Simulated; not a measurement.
Isoelectronic series with 65 electrons, all held in the configuration [Kr] 4d10 4f14 5s2 5p3, which need not be the ground one along the series. Method: Dirac Kohn-Sham, PBE, spin-unpolarised, spherical densities, finite nucleus; open shells fill j = l - 1/2 first; Fermi nuclear charge, rms radius of each element as measured or else 0.836 A^(1/3) + 0.57 fm; computed with a radial shooting solver on a logarithmic mesh with Libxc functionals. Total energies (hartree) and orbital eigenvalues (eV):

ion    E (hartree)      5p3/2      5p1/2      4f7/2
Pt13+  -18390.1684  -274.1928  -293.9038  -312.8674
Rn21+  -23446.7221  -545.8204  -588.6377  -688.0820
Pu29+  -29312.3006  -894.5626  -976.0557  -1177.166
No37+  -36098.3126  -1319.964  -1463.514  -1775.843
Ds45+  -43964.4244  -1822.646  -2063.753  -2481.758
Og53+  -53163.3141  -2403.692  -2797.691  -3293.072

Run times: 6 timed runs behind this took 0.16 to 0.19 s of wall time each (median 0.17 s), on one thread (processor not recorded).
